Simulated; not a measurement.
Values are calculated unless marked as measured or tabulated.
Nb2+, 39 electrons, occupied as [Kr] 4d3 (the NIST ground configuration). Code: a radial shooting solver on a logarithmic mesh with Libxc functionals. Model: Dirac Kohn-Sham, PBEsol, spin-unpolarised, spherical densities, finite nucleus; open shells fill j = l - 1/2 first; Fermi nuclear charge, rms radius 4.324 fm.

Unscreened Slater integrals over Kohn-Sham orbitals (cm^-1). Large and small components are both included. Empty in this configuration: 4d5/2.

\begin{tabular}{lr}
integral & value \\ \hline
F0(4d3/2,4d3/2) & 108080 \\
F2(4d3/2,4d3/2) & 53868 \\
F0(4d3/2,4p3/2) & 124660 \\
F2(4d3/2,4p3/2) & 59722 \\
G1(4d3/2,4p3/2) & 73573 \\
G3(4d3/2,4p3/2) & 44625 \\
F0(4d3/2,4p1/2) & 125590 \\
G1(4d3/2,4p1/2) & 72617 \\
F0(4d3/2,4s1/2) & 129190 \\
G2(4d3/2,4s1/2) & 51287 \\
F0(4d3/2,4d5/2) & 107630 \\
F2(4d3/2,4d5/2) & 53644 \\
G2(4d3/2,4d5/2) & 53631 \\
G4(4d3/2,4d5/2) & 34825 \\
F0(4p3/2,4p3/2) & 151890 \\
F2(4p3/2,4p3/2) & 79777 \\
F0(4p3/2,4p1/2) & 153650 \\
G2(4p3/2,4p1/2) & 80560 \\
F0(4p3/2,4s1/2) & 160440 \\
G1(4p3/2,4s1/2) & 108100 \\
F0(4p3/2,4d5/2) & 123960 \\
F2(4p3/2,4d5/2) & 59176 \\
G1(4p3/2,4d5/2) & 72673 \\
G3(4p3/2,4d5/2) & 44073 \\
F0(4p1/2,4p1/2) & 155480 \\
F0(4p1/2,4s1/2) & 162570 \\
G1(4p1/2,4s1/2) & 110500 \\
F0(4p1/2,4d5/2) & 124880 \\
G3(4p1/2,4d5/2) & 43440 \\
F0(4s1/2,4s1/2) & 170840 \\
F0(4s1/2,4d5/2) & 128410 \\
G2(4s1/2,4d5/2) & 50455 \\
F0(4d5/2,4d5/2) & 107190 \\
F2(4d5/2,4d5/2) & 53429 \\
F4(4d5/2,4d5/2) & 34692 \\
\end{tabular}

Timing: the run behind this took 0.22 s on one thread (processor not recorded).
